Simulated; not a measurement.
A set of 12 reactions (hydrolysis), with CCSD(T)/CBS values in kJ/mol:

```csv
reaction,ΔE
`[OH][GaH][CH2]S` + H₂O → `[OH][GaH][OH]` + CH₃SH,-67.4
`Cc1ccc(C)c(C)c1` + H₂O → `Cc1ccc(O)cc1C` + CH₄,27.4
`CSCc1ccccc1` + H₂O → `OCc1ccccc1` + CH₃SH,56.6
`[AlH2][CH2][SiH2]CCl` + H₂O → `[OH][AlH2]` + `C[SiH2]CCl`,-126.3
`[F][Al]1[O]C[SiH2]1` + H₂O → `[OH][Al]1[O]C[SiH2]1` + H–F,50.2
`B[SiH](F)BO` + H₂O → `OB[SiH](O)F` + BH₃,-126.7
`FCO[SiH2]Cl` + H₂O → `O[SiH2]OCF` + HCl,1.4
`CCC(C)C(=O)OC` + H₂O → `CCC(C)C(=O)O` + CH₃OH,20.5
`C=C(C=O)CCl` + H₂O → `C=C(O)CCl` + `C=O`,70.6
`C=C(C)CF` + H₂O → `C=C(C)CO` + H–F,0.4
`CBC(N)=[Se]` + H₂O → `CBO` + `NC=[Se]`,-93.8
`C[O][Al]([CH3])[NH2]` + H₂O → `C[O][Al]([CH3])[OH]` + NH₃,-48.0
```

Calculated with an electronic-structure code (gas phase, PBE0-D4/def2-TZVP geometries, no zero-point term in ΔE). CBS: MP2 limit from def2 TZ/QZ plus the TZ coupled-cluster correction, frozen cores. This one scheme is used for every species. Functionals use def2-TZVPP. B3LYP here is the variant with VWN-RPA as its local correlation; programs differ in this. For Ga, Se outer-core shells are correlated without core-valence functions, which leaves a few kJ/mol of doubt a bond. Scalar relativity is left out up to krypton. Each species was taken in one conformer, which may not be the lowest. Close contacts that the SMILES don't draw, and that count in the energies: Se···B 2.36 Å in `CBC(N)=[Se]`.

Task: Give the mean, mean absolute and largest difference (level minus CCSD(T)/CBS, kJ/mol) for: PBE0-D4, B3LYP-D4, ωB97X-V, ωB97M-V, B2PLYP, HF/def2-TZVPP, MP2/def2-TZVPP, SCS-MP2/def2-TZVPP, CCSD/def2-TZVPP, CCSD(T)/def2-TZVPP, HF/def2-QZVPP, HF/CBS(def2), MP2/CBS(def2), CCSD/CBS(def2). (An estimate is asked.)

Result: the program gave:
| level | mean | mean absolute | largest |
| --- | --- | --- | --- |
| PBE0-D4 | 0.0 | 5.4 | 15.3 |
| B3LYP-D4 | -4.8 | 5.7 | -13.6 |
| ωB97X-V | -6.0 | 7.0 | -13.2 |
| ωB97M-V | -4.7 | 5.5 | -11.2 |
| B2PLYP | -7.6 | 8.6 | -13.8 |
| HF/def2-TZVPP | -16.1 | 18.6 | -40.3 |
| MP2/def2-TZVPP | -1.5 | 3.9 | -11.4 |
| SCS-MP2/def2-TZVPP | -5.5 | 5.5 | -15.2 |
| CCSD/def2-TZVPP | -5.3 | 5.5 | -11.6 |
| CCSD(T)/def2-TZVPP | -3.5 | 3.5 | -7.0 |
| HF/def2-QZVPP | -15.9 | 18.8 | -40.9 |
| HF/CBS(def2) | -15.9 | 18.8 | -40.9 |
| MP2/CBS(def2) | 1.9 | 4.6 | 13.6 |
| CCSD/CBS(def2) | -1.9 | 2.3 | -5.5 |

The largest T1 diagnostic in the set is 0.017, for `NC=[Se]` (customary mark 0.02).

CCSD(T)/CBS is a level of theory with its own doubt, and the functionals carry their triple-zeta basis error, so these figures describe this set and don't rank the functionals.

Wall times of runs on species here (2 to 21 atoms): PBE0-D4/def2-TZVPP single point (35 runs), 0.15 to 12 s each on 2 to 4 threads, plus one NVIDIA H100 GPU for 6 of the runs; wB97X-V/def2-TZVPP single point (35 runs), 0.4 to 27 s each on 2 to 4 threads, plus one NVIDIA H100 GPU for 6 of the runs; MP2/def2-QZVPP single point (25 runs), 5.5 to 83 s each on 2 to 4 threads, plus one NVIDIA H100 GPU for 6 of the runs; PBE0-D4/def2-TZVP vibrational analysis (27 runs), 0.8 s to 9 min each on 2 to 4 threads, plus one NVIDIA H100 GPU for one of the runs. They ran on various AMD EPYC, Arm Neoverse and Intel Xeon processors (where recorded). Some hosts and some GPUs were shared with other jobs. The program was a development build.
